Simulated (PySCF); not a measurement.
A species of formula C8H9N has this rotational fingerprint, computed with PBE0-D3(BJ)/def2-SVP geometry optimisation, gas phase (PySCF 2.14.0):

- Rotational constants: A = 3406, B = 1247, C = 969.2 MHz
- Dipole components: |μa| = 3.32 D, |μb| = 0.23 D, |μc| = 0.33 D
- Inertial defect: -32.28 u·Å²
- κ: -0.77

Problem. Which structure is it? (One computed conformer of each.)
A. `[H]/[N:1]=[CH:2]\[C:3]1=[CH:4][CH:5]=[CH:6][C:7]12[CH2:8][CH2:9]2` with N1–C2–C3–C4 1°
B. `[H]/[N:1]=[CH:2]\[C:3]1=[CH:4][CH:5]=[CH:6][CH2:7][CH:8]=[CH:9]1` with N1–C2–C3–C4 175°, C3–C4–C5–C6 31°, C5–C6–C7–C8 -67°, C6–C7–C8–C9 68°, C2–C3–C9–C8 153°
C. `[CH3:1][C@@H:2]1[C:3]([C:4]#[N:5])=[C:6]1[CH:7]1[CH2:8][CH2:9]1` with C3–C6–C7–C8 34°

Solution. B. It is [H]/N=C\C1=CC=CCC=C1, an asymmetric top, point group C1. The candidates at the same level (rigid rotor, commonest isotopes):

| SMILES | A (MHz) | B (MHz) | C (MHz) | μa (D) | μb (D) | μc (D) | Δ (u·Å²) | point group | rotor |
| --- | --- | --- | --- | --- | --- | --- | --- | --- | --- |
| C[C@@H]1C(C#N)=C1C1CC1 | 1953 | 1275 | 857.4 | 3.76 | 3.18 | 0.27 | -65.83 | C1 | asymmetric top |
| [H]/N=C\C1=CC=CC12CC2 | 2452 | 1636 | 1062 | 3.10 | 0.32 | 0.00 | -39.06 | – | asymmetric top |
| [H]/N=C\C1=CC=CCC=C1 | 3406 | 1247 | 969.2 | 3.32 | 0.23 | 0.33 | -32.28 | C1 | asymmetric top |

`[H]/N=C\C1=CC=CC12CC2` has B 31 % too high; `C[C@@H]1C(C#N)=C1C1CC1` has A 43 % too low. No structure here is proved a minimum.

Run times: 3 timed runs behind this (PBE0-D3(BJ)/def2-SVP geometry optimisation; inputs of 18 atoms) took 27 s to 2.2 min of wall time each, on one thread of AMD EPYC 9R14 or Arm Neoverse N1 (where recorded). Some hosts were shared with other jobs, which can slow a run.
